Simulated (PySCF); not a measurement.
## What settings do to a single point of [Gd(MeCOO)]2+

The sound run of [Gd(MeCOO)]2+ (singlet in the valence; each metal's 4f electrons, 7 of them, lie in its core potential, out of spins and levels) uses PySCF 2.14.0, RKS PBE0, Gd lcecp-1-SVP with ECP53, O def2-SVP, C def2-SVP, H def2-SVP; non-relativistic Hamiltonian with scalar-relativistic core potentials where named; density fitting; no spin-orbit coupling, grid (50, 194), threshold 1e-8 Eh and 55 cycles, at the relaxed geometry:

```xyz
8

Gd    0.0199    0.0000   -0.4808
O     1.0753    0.0000    1.3546
O    -1.0886    0.0000    1.3298
C    -0.0175    0.0000    2.0655
C    -0.0279    0.0000    3.5181
H    -1.0499    0.0000    3.9150
H     0.5443   -0.8769    3.8771
H     0.5443    0.8769    3.8771
```

There Gd1 has a Mulliken charge of 1.88 e and the dipole about the centre of mass is 2.05 D. Each run below changes one thing and starts from free metal ions and neutral atoms unless it says otherwise; with 55 cycles, smearing, a level shift and second-order steps follow where DIIS fails, and their cycles count. Energy shifts count from the sound run. On f atoms grids over 110 angular points are at least (60, 302).

| change | outcome | cycles | energy shift (eV) | largest force component (eV/Å) | charge on Gd1 (e) | dipole about the centre of mass (D) |
| --- | --- | --- | --- | --- | --- | --- |
| cycle limit 3 | not converged | 3 | – | – | – | – |
| all coordinates × 1.12 | converged | 12 | 3.04 | 6.22 | 1.98 | 2.49 |
| grid (15, 26) | converged | 11 | 0.57 | 2.70 | 1.89 | 2.07 |
| start from a density of up to 30 smeared cycles (not counted) | converged | 7 | 0.0000 | 0.01 | 1.88 | 2.05 |

**Question.** How does the run with this change end: threshold 1e-05?

**Answer.** outcome converged, cycles 9, energy shift (eV) 0.0000, largest force component (eV/Å) 0.01, charge on Gd1 (e) 1.88, dipole about the centre of mass (D) 2.05.

Unsound on purpose, so not properties of the compound: grid (15, 26).

Forces carry noise of the integration grid, about 0.01 to 0.03 eV/Å.

An lcecp potential fixes the number of 4f electrons, so in runs with it no electron can move into or out of that shell.

Timing: 7 timed runs behind this (inputs of 8 atoms; 1 unconverged or failed) lasted 0.6 to 25 s of wall time each (median 3.2 s), on 2 threads of AMD EPYC 9R45 (Zen 5). The hosts were shared, so the times are rough.
